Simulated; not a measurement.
Program: an electronic-structure code.

The input (input.yaml):

```yaml
crystal:
  periodic: [false, false, false]
  atoms:
    - { symbol: Ga, position_ang: [-0.030183, -0.41305, -0.014573] }
    - { symbol: Cl, position_ang: [0.047899, -0.996759, 2.053475] }
    - { symbol: O, position_ang: [1.451533, -0.274838, -0.966492] }
    - { symbol: H, position_ang: [2.248433, -0.470468, -0.462476] }
    - { symbol: O, position_ang: [-1.581907, -0.183462, -0.827159] }
    - { symbol: H, position_ang: [-2.339551, -0.331402, -0.251581] }
    - { symbol: H, position_ang: [0.05742, 2.218227, 0.489069] }
    - { symbol: H, position_ang: [0.091655, 1.934352, 1.196737] }
basis:
  gaussian: { orbitals: def2-SVP }
hamiltonian:
  xc: pbe0
neb:
  order_check: false
  images: 7
  f_tol: 0.05
  max_iterations: 8
  initial_path: linear
  final_atoms:
    - { symbol: Ga, position_ang: [0.55723641, 0.77607926, 0.48986005] }
    - { symbol: Cl, position_ang: [0.50457402, -0.38595311, 2.33957875] }
    - { symbol: O, position_ang: [0.92003239, -0.27007723, -0.95667355] }
    - { symbol: H, position_ang: [1.49199525, -1.02624146, -0.79111153] }
    - { symbol: O, position_ang: [-1.42144449, 0.41901268, -0.11699571] }
    - { symbol: H, position_ang: [-1.07038941, -0.18702435, -0.80604053] }
    - { symbol: H, position_ang: [0.80981482, 2.30409861, 0.51492649] }
    - { symbol: H, position_ang: [-1.84651999, -0.1472944, 0.54345603] }
  optimiser: cg
```

Command:

```bash
$ dft run input.yaml --threads 2 --pin off --max-ram 3072MiB --backend cpu --events-out ev --progress --plain --runs-dir out
```

Q: What happens when this is run?

A: The program refused the input.

```
Error: YAML parse error: error: line 31 column 14: unknown variant `cg`, expected one of quadratic_models, fire, lbfgs
  --> <input>:31:14
   |
29 |     - { symbol: H, position_ang: [0.80981482, 2.30409861, 0.51492649] }
30 |     - { symbol: H, position_ang: [-1.84651999, -0.1472944, 0.54345603] }
31 |   optimiser: cg
   |              ^ unknown variant `cg`, expected one of quadratic_models, fire, lbfgs
```

Cost: the PBE0/def2-SVP path search behind this (8 atoms in its input) lasted 0.03 s of wall time on 2 threads of Arm Neoverse V1. The host was shared, so the time is rough. The program was a development build.
